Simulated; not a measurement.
```yaml
crystal:
  periodic: [false, false, false]
  atoms:
    - {symbol: Ga, position_ang: [0.587460, -4.371615, -0.559992]}
    - {symbol: As, position_ang: [0.643666, -4.106531, 1.991387]}
    - {symbol: Ga, position_ang: [0.927692, -2.018682, -3.703138]}
    - {symbol: As, position_ang: [-1.035790, -0.599367, -4.380531]}
    - {symbol: As, position_ang: [0.625958, -1.992770, -1.224036]}
    - {symbol: Ga, position_ang: [-1.399463, -0.808222, -0.463891]}
    - {symbol: Ga, position_ang: [0.669239, -1.881003, 3.118799]}
    - {symbol: As, position_ang: [-1.227187, -0.707979, 2.055898]}
    - {symbol: Ga, position_ang: [-1.283869, 1.810932, -3.703836]}
    - {symbol: As, position_ang: [-1.411367, 1.537820, -1.224670]}
    - {symbol: Ga, position_ang: [-3.489848, 2.695242, -0.560488]}
    - {symbol: Ga, position_ang: [-1.292194, 1.521519, 3.117930]}
    - {symbol: As, position_ang: [-3.232419, 2.612054, 1.990850]}
    - {symbol: Ga, position_ang: [2.677151, -0.981636, -0.372527]}
    - {symbol: As, position_ang: [2.572487, -0.691448, 2.103571]}
    - {symbol: As, position_ang: [2.400246, 1.383337, -1.163732]}
    - {symbol: Ga, position_ang: [0.491144, 2.807587, -0.374604]}
    - {symbol: Ga, position_ang: [2.859436, 1.649568, 2.958537]}
    - {symbol: As, position_ang: [0.689985, 2.573131, 2.101647]}
    - {symbol: H, position_ang: [-0.812620, -5.058853, -0.841485]}
    - {symbol: H, position_ang: [1.965992, -5.086425, -0.884156]}
    - {symbol: H, position_ang: [-0.486180, -4.886762, 2.666569]}
    - {symbol: H, position_ang: [1.783217, -4.910479, 2.621300]}
    - {symbol: H, position_ang: [0.714132, -3.486462, -4.269183]}
    - {symbol: H, position_ang: [2.201054, -1.157657, -4.108179]}
    - {symbol: H, position_ang: [-2.306703, -1.333097, -3.959933]}
    - {symbol: H, position_ang: [-1.260952, -0.729584, -5.890737]}
    - {symbol: H, position_ang: [-2.738477, -1.581055, -0.822337]}
    - {symbol: H, position_ang: [0.635936, -1.967881, 4.698548]}
    - {symbol: H, position_ang: [-2.462463, -1.419853, 2.611168]}
    - {symbol: H, position_ang: [-2.662355, 2.358626, -4.269825]}
    - {symbol: H, position_ang: [0.097825, 2.484198, -4.109580]}
    - {symbol: H, position_ang: [-4.785518, 1.826936, -0.841479]}
    - {symbol: H, position_ang: [-3.418978, 4.246287, -0.885293]}
    - {symbol: H, position_ang: [-1.383244, 1.536523, 4.697708]}
    - {symbol: H, position_ang: [-4.472917, 2.023431, 2.665993]}
    - {symbol: H, position_ang: [-3.359035, 4.001044, 2.620499]}
    - {symbol: H, position_ang: [4.061947, -1.590528, -0.838384]}
    - {symbol: H, position_ang: [3.794981, -1.454278, 2.616984]}
    - {symbol: H, position_ang: [2.264998, 1.304168, -2.680308]}
    - {symbol: H, position_ang: [3.723387, 2.146980, -1.112681]}
    - {symbol: H, position_ang: [0.657553, 4.310756, -0.841692]}
    - {symbol: H, position_ang: [2.841806, 1.640555, 4.543944]}
    - {symbol: H, position_ang: [4.035042, 2.326684, 2.130539]}
    - {symbol: H, position_ang: [0.641348, 4.013589, 2.614122]}
basis:
  gaussian: {orbitals: ANO-RCC-VTZP, fitting: {mean_field: def2-universal-jkfit}}
total_charge: -1
magnetization: {spin_polarized: true, initial_magnetization: 0}
hamiltonian: {xc: {name: wPBEh}}
smearing: {width: 0.1}
output: {forces: true}
```

```sh
$ dft run in.yaml --threads 11 --pin off --events-out ev --progress --plain --max-ram 166912MiB --backend cuda --devices 0, --max-vram 75GiB
```

Shortened log:

```
Error: YAML parse error: error: line 54 column 1: unknown field `smearing`, expected one of crystal, accuracy, basis, kpoints, hamiltonian, magnetization, projection, total_charge, correlation, batch, efield, external_charges, scf, relax, neb, saddle, md, ramp, phonons, dielectric, real_time, elastic, magnetic_configurations, gw, evaluate, workflow, output, checkpoint, execution
52 | magnetization: {spin_polarized: true, initial_magnetization: 0}
53 | hamiltonian: {xc: {name: wPBEh}}
54 | smearing: {width: 0.1}
55 | output: {forces: true}
```

What is wrong with this run?

The input holds a key that doesn't belong there. The input was rejected before any iteration.

The calculation behind this (45 atoms in its input) lasted 0.05 s of wall time on one NVIDIA H100 GPU, with 11 threads of AMD EPYC 7R13. The host was shared with other jobs. The program was a development build.
